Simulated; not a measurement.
Values are calculated unless marked as measured or tabulated.
Li2+, 1 electrons, occupied as 2s1 (not the ground configuration).

Code: a radial shooting solver on a logarithmic mesh with Libxc functionals. Model: non-relativistic Kohn-Sham, B86b exchange with PBE correlation, spin-polarised, spherical densities, point nucleus; open shells are filled with parallel spins first.

Energy parts (hartree):
total: -1.15430
kinetic: 1.14909
electron-nucleus: -2.27399
Hartree: 0.23070
exchange-correlation: -0.26009

Orbitals (lengths in bohr, moments of r in powers of bohr; r(90%) holds 90 % of the orbital's charge):
\begin{tabular}{lrrrrr}
orbital & occ. & eigenvalue (hartree) & r(90%) & <r^4> & <1/r> \\ \hline
1s up & 0 & -4.45934 & 0.853 & 0.2433 & 3.138 \\
2s up & 1 & -0.99452 & 2.97 & 32.36 & 0.7580 \\
2p up & 0 & -0.94903 & 2.71 & 22.27 & 0.7265 \\
\end{tabular}

The highest occupied level is 2s up at -27.062 eV. The configuration is held as typed, so some empty levels lie below it. The electron density at the nucleus is 1.113 e/bohr^3.

The calculation behind this needed 0.04 s of wall time on one thread (processor not recorded).
